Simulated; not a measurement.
Harmonic frequencies (cm⁻¹) at PBE0-D4/def2-TZVP from the program: 120, 274, 336, 346, 376, 734, 825, 846, 893, 956, 985, 1578, 2314, 3620, 3716.

Each molecule was computed in one conformer, which needn't be the lowest.

Task: Which molecule is it?
A. `N[SiH](F)F`
B. `C[Si](F)(F)I`
C. `O[Si](F)(F)F`
D. `C[Si](F)(Cl)C#N`

Result: A.

Wall-clock times of runs on species here: PBE0-D4/def2-TZVP vibrational analysis (4 runs), 46 s to 1.8 min each. They ran on 2 to 4 threads of AMD EPYC 7R13 or AMD EPYC 9B45 (where recorded), plus one NVIDIA H100 GPU for one of the runs. Some shared hosts and GPUs; development build.
